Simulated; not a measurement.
Results of a calculation; reference values are marked as such.
Problem. Neutral rutherfordium, configuration [Rn] 5f14 6d2 7s2. Code: a radial shooting solver on a logarithmic mesh with Libxc functionals. Model: Dirac Kohn-Sham, BLYP, spin-unpolarised, spherical densities, point nucleus; open shells are shared between the two j in proportion to 2j + 1; speed of light set to 1370.36 atomic units (10 times the physical value, a model run).

Spin-orbit splittings of the eigenvalues, e(l+1/2) - e(l-1/2), with zeta = 2 splitting/(2l+1) and mean radii in bohr:

| shell | occ. | splitting (eV) | zeta (eV) | <r> j=l-1/2 | <r> j=l+1/2 |
|---|---|---|---|---|---|
| 2p | 6 | 45.94 | 30.63 | 0.05083 | 0.05094 |
| 3p | 6 | 10.66 | 7.107 | 0.1409 | 0.1410 |
| 3d | 10 | 3.030 | 1.212 | 0.1216 | 0.1216 |
| 4p | 6 | 2.920 | 1.947 | 0.3088 | 0.3091 |
| 4d | 10 | 0.7707 | 0.3083 | 0.3014 | 0.3015 |
| 4f | 14 | 0.2464 | 0.07039 | 0.2813 | 0.2814 |
| 5p | 6 | 0.7686 | 0.5124 | 0.6416 | 0.6423 |
| 5d | 10 | 0.1748 | 0.06990 | 0.6928 | 0.6931 |
| 5f | 14 | 0.03442 | 0.009833 | 0.8830 | 0.8833 |
| 6p | 6 | 0.1134 | 0.07557 | 1.572 | 1.574 |
| 6d | 2 | 0.01075 | 0.004300 | 2.489 | 2.491 |
| 7p | 0 | ? | ? | 5.591 | 5.601 |

Estimate the 7p splitting.

Solution. 0.006132 eV (zeta = 0.004088 eV).

Time and hardware: the run behind this needed 0.23 s on one thread (processor not recorded).
